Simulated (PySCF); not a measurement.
Geometries of 2 isomers of C2H6InN, from PBE0-D3(BJ)/def2-SVP geometry optimisation, gas phase, def2 core potentials past Kr in PySCF 2.14.0. One conformer each, no zero-point energy, no frequencies.

Task: Which is lower in electronic energy at this level?
A.
```xyz
10
angstrom
In     0.000    0.006   -2.674
N     -0.011    0.000   -0.245
C     -0.005   -0.002    0.908
C      0.003   -0.004    2.356
H     -1.029   -0.039    2.735
H      0.492    0.907    2.729
H      0.551   -0.883    2.725
H      1.732    0.005   -2.832
H     -0.869    1.503   -2.847
H     -0.864   -1.494   -2.854
```
B.
```xyz
10
angstrom
In     0.000    0.006   -2.641
C     -0.005    0.000   -0.229
N     -0.001   -0.002    0.933
C      0.001   -0.005    2.341
H     -1.033   -0.016    2.713
H      0.510    0.895    2.712
H      0.528   -0.897    2.709
H      1.730    0.007   -2.838
H     -0.866    1.502   -2.846
H     -0.863   -1.491   -2.854
```

Result: A. That is In(NCMe)H3 (`[H][In]([H])([H])<-[N]#CC`), 20.3 kcal/mol below the other.

| SMILES | atoms numbered as above | E (Eh) | relative (kcal/mol) | relative (kJ/mol) | dipole (D) |
| --- | --- | --- | --- | --- | --- |
| [H][In]([H])([H])<-[N]#CC | – | -324.39488 | 0.0 | 0.0 | 7.21 |
| [H][In]([H])([H])<-[C-]#[N+]C | – | -324.36260 | 20.3 | 84.8 | 7.46 |

Of two timed runs behind this (PBE0-D3(BJ)/def2-SVP geometry optimisation; inputs of 10 atoms), the shorter took 19 s of wall time and the longer 24 s, on one thread (processor not recorded).
